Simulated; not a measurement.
`C=C[SiH]1CN1`, relaxed with RKS PBE0-D4/def2-TZVP in the Gaussian-basis code of the program from a PBE-D4/def2-SVP geometry. The force threshold is 0.005 eV/Å; the program also tests the step.

The species carries charge 0 and has multiplicity 1.

Start:

```xyz
12

C     0.839    0.297    2.088
C     0.672   -0.551    1.053
Si    0.516    0.003   -0.732
C    -1.035   -0.443   -1.653
N    -0.850    0.989   -1.258
H     0.893    1.392    1.949
H     0.925   -0.059    3.130
H     0.631   -1.635    1.275
H     1.816    0.306   -1.408
H    -1.072   -0.619   -2.745
H    -1.793   -1.040   -1.106
H    -1.542    1.359   -0.595
```

Problem. How much energy does the relaxation release, and in how many steps? (Best estimate.)

Solution. Computed: 15.07 kJ/mol, in 21 steps, 2 of them rejected.

Problem. Which bonds change most? (Estimate.)

Solution. The calculation gave: Si3–N5 from 1.765 to 1.716 Å; Si3–C4 from 1.859 to 1.833 Å; C2–Si3 from 1.876 to 1.850 Å; C4–H10 from 1.107 to 1.087 Å.

Problem. Give the relaxed structure. (Best estimate.)

Solution. The calculation gave: 
```xyz
12

C     0.421    0.153    1.981
C     0.982   -0.504    0.969
Si    0.615   -0.146   -0.808
C    -1.099   -0.322   -1.433
N    -0.533    1.051   -1.254
H    -0.289    0.959    1.817
H     0.643   -0.082    3.018
H     1.699   -1.291    1.201
H     1.806   -0.279   -1.676
H    -1.359   -0.567   -2.460
H    -1.851   -0.645   -0.713
H    -1.034    1.674   -0.640
```

Wall time of a run on this molecule (12 atoms): PBE0-D4/def2-TZVP relaxation, 60 s. It ran on 4 threads of Intel Xeon Platinum 8488C. The host was shared, so the time is rough. The program was a development build.
